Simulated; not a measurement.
Reaction (ligand exchange at a B–C bond): `BC1=CB1` + CH₃SH → `BSC` + `B1C=C1`

Gas-phase electronic energies from the program, PBE0-D4/def2-TZVP geometries. CCSD(T)/CBS adds triple-zeta CCSD(T) − MP2 to the extrapolated MP2 energy (def2 sets, frozen cores). This one scheme is used for every species. DFT in def2-TZVPP. B3LYP here is the variant with VWN-RPA as its local correlation; programs differ in this.

```csv
level,ΔE (kJ/mol)
PBE0,-48.0
B3LYP,-53.0
```

Q: What does CCSD(T)/CBS give? (Estimate.)

A: Computed: -52.7 kJ/mol. The listed levels differ from it by 4.7, -0.3 kJ/mol.

Q: What do rigid-rotor, harmonic-oscillator terms from PBE0-D4/def2-TZVP frequencies (298.15 K, 1 bar) make of the CCSD(T)/CBS value? (An estimate is asked.)

A: Computed: ΔZPE = +5.2 kJ/mol, ΔH = -47.9 kJ/mol, ΔS = -2 J/(mol·K), ΔG = -47.2 kJ/mol.

Largest T1 diagnostic among the species: 0.014.

From BLYP to BHLYP (50 % exact exchange), in def2-TZVPP and without D4, ΔE moves by −10.2 kJ/mol. Leaving LDA and LC-ωPBE aside and taking each functional with its dispersion term where it has one, the values, not all of them listed here, spread over 17.1 kJ/mol, from BHLYP-D4 to PBE-D4. LDA lies +7.8 kJ/mol from PBE without D4. In def2-TZVPP, CCSD(T) changes the Hartree–Fock value by +20.0 kJ/mol (the triples alone add +2.7 kJ/mol) and MP2 changes it by +21.6 kJ/mol.

CCSD(T)/CBS has its own doubt, a few kJ/mol and more with outer-core shells, so smaller differences from it don't rank the levels.

Wall-clock times of runs on species here (6 to 8 atoms): LC-wPBE/def2-TZVPP single point (3 runs), 0.4 to 1.8 s each; PBE0-D4/def2-TZVPP single point (4 runs), 0.35 to 1.8 s each; PBE0-D4/def2-TZVP relaxation (4 runs), 2.7 to 17 s each; PBE0-D4/def2-TZVP vibrational analysis (4 runs), 7.5 to 62 s each. They ran on 2 to 4 threads of various AMD EPYC, Arm Neoverse and Intel Xeon processors (where recorded). Some hosts were shared with other jobs. The program was a development build.
